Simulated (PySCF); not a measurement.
Results of a calculation; reference values are marked as such.
# Si2GeH7O

The system: Si2GeH7O, a small molecule (built as: Si site whose three back bonds go to SiH3, GeH3, OH); neutral, doublet. The structure, one conformer, was relaxed in the gas phase by PBE0-D3(BJ)/def2-SVP. No frequency run checks that it is a minimum.

SMILES: O[Si]([SiH3])[GeH3]

Coordinates in Å:
```
Si1    -0.144    0.790   -0.434
Si2    -2.033   -0.504    0.048
Ge3     1.899   -0.453   -0.320
O4     -0.138    2.091    0.633
H5     -3.287    0.261   -0.227
H6     -2.054   -0.972    1.471
H7     -1.983   -1.699   -0.852
H8      3.100    0.502   -0.488
H9      2.082   -1.199    1.020
H10     1.939   -1.485   -1.463
H11     0.653    2.640    0.621
```

EPR values by unrestricted B3LYP, IGLO-III on O Si, def2-TZVP-core on Ge, pcH-1 on H (-core: s and p functions uncontracted, three tight s functions added).

(1) Predict g and the largest hyperfine couplings. Where does the spin sit?

(2) How do the isotropic couplings move with BHandHLYP?

Results:

(1) g = 2.0008, 2.0020, 2.0065. The spin sits on Si1 (83 %, bonded to 1 Ge + 1 O + 1 Si) by Mulliken populations.
| atom | isotope | isotropic (MHz) | dipolar, principal values (MHz) |
| --- | --- | --- | --- |
| Si1 | 29Si | -439.4 | -140.3, 68.9, 71.4 |
| H9 | 1H | 79.7 | -1.8, -0.5, 2.3 |
| H6 | 1H | 58.6 | -2.3, -0.3, 2.6 |
| Si2 | 29Si | -47.1 | -12.5, 4.8, 7.6 |
| O4 | 17O | -11.1 | -33.7, 16.4, 17.3 |
| Ge3 | 73Ge | -27.2 | -5.6, 2.1, 3.4 |

(2) Si1 -439.4 to -473.6 MHz, H9 79.7 to 77.9 MHz, H6 58.6 to 57.1 MHz, Si2 -47.1 to -46.0 MHz.

Hyperfine couplings lack scalar relativity, which matters from Cu on.

Of two timed runs behind this (inputs of 11 atoms), the shorter took 1.8 min of wall time and the longer 2.1 min, on one thread of Intel Xeon Platinum 8375C. The hosts were shared with other jobs, which can slow a run.
